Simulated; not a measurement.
All-electron atom: the chromium ion Cr+ in [Ne] 3s2 3p5 3d5 4d1 (not the ground configuration).

All-electron calculation, scalar-relativistic Kohn-Sham, PBE, spin-polarised, spherical densities, finite nucleus; open shells are filled with parallel spins first; Fermi nuclear charge, rms radius 3.6452 fm. Program: a radial shooting solver on a logarithmic mesh with Libxc functionals.

Energy parts (eV):
| part | energy |
|---|---|
| total | -28534.564 |
| kinetic | 28825.087 |
| electron-nucleus | -67741.417 |
| Hartree | 11699.237 |
| exchange-correlation | -1317.471 |

Orbitals (lengths in bohr, moments of r in powers of bohr):
orbital,occ.,eigenvalue (eV),<r^2>,<r>
1s up,1,-5900.545,0.005431,0.06355
1s down,1,-5900.161,0.005430,0.06355
2s up,1,-685.0596,0.1017,0.2933
2s down,1,-682.7666,0.1011,0.2926
2p up,3,-578.7384,0.08322,0.2600
2p down,3,-576.7557,0.08272,0.2593
3s up,1,-92.9369,0.9220,0.8943
3s down,1,-85.9931,0.9351,0.8999
3p up,3,-64.1770,1.061,0.9498
3p down,2,-57.4156,1.090,0.9610
3d up,5,-20.1474,1.801,1.187
3d down,0,-14.1841,2.134,1.280
4s up,0,-14.5385,8.533,2.732
4p up,0,-9.5552,13.38,3.409
4d up,1,-4.3576,35.46,5.593

The highest occupied level is 4d up at -4.358 eV. The configuration is held as typed, so some empty levels lie below it. The spin density at the nucleus is -1.290 e/bohr^3 (1s -0.461, 2s -1.886, 3s 1.057). The electron density at the nucleus is 1.151e+04 e/bohr^3 (large components only). The density falls to 0.001 e/bohr^3 at r = 4.00 bohr. Summed over all electrons, <r^2> = 52.40 bohr^2, which gives a Langevin (diamagnetic) susceptibility term of -41.5 x 10^-6 cm^3/mol.

Run on one thread of a shared host, so times are rough (Arm Neoverse V2): 0.18 s of CPU time, 0.18 s wall, 20 iterations on 2259 mesh points.
